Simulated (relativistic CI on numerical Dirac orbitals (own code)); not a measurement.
# Slater and spin-orbit integrals, Th28+

Computed by Dirac-Coulomb-Breit CI, separate exchange-only KLI orbitals for each configuration, a model potential for QED, unscaled Slater integrals (own radial code, finite nucleus).

Slater integrals F^k, G^k are unscaled and averaged over j, outside the closed core [Kr] 4d10; ζ comes from projecting the Hamiltonian with its Breit term on Σ l·s of the shell.

- 4f¹⁴5s5p: G^1(5s,5p) = 196220, ζ(5p) = 331570 cm⁻¹; <r>(5s) = 0.6403, <r^2>(5s) = 0.4568, <r>(5p) = 0.6893, <r^2>(5p) = 0.5313 (bohr units).
- 4f¹⁴5s5d: G^2(5s,5d) = 133760, ζ(5d) = 36596 cm⁻¹; <r>(5s) = 0.6403, <r^2>(5s) = 0.4567, <r>(5d) = 0.7477, <r^2>(5d) = 0.6281 (bohr units).
- 4f¹⁴5s5f: G^3(5s,5f) = 93374, ζ(5f) = 6187.1 cm⁻¹; <r>(5s) = 0.6399, <r^2>(5s) = 0.4562, <r>(5f) = 0.8073, <r^2>(5f) = 0.7393 (bohr units).

Averages of the first 10 configurations, taken without configuration mixing, which lowers the lowest level and can move excited configurations by several eV; other configurations of the list can lie among them:

```tsv
Configuration	Parity	States	Average energy above the lowest level (eV)
4f¹⁴5s²	even	1	1.1
4f¹⁴5s5p	odd	12	101.6
4f¹⁴5s5d	even	20	230.7
4f¹⁴5s5f	odd	28	357.9
4f¹³5s²5p	even	84	224.0
4f¹⁴5p5d	odd	60	335.2
4f¹⁴5s5g	even	36	465.5
4f¹³5s²5d	odd	140	356.1
4f¹⁴5p²	even	15	209.0
4f¹³5p³	even	280	438.9
```

The run behind this took 2 s on one thread of Intel Xeon 6975P-C (Granite Rapids). The host was shared with other jobs, which can slow a run.
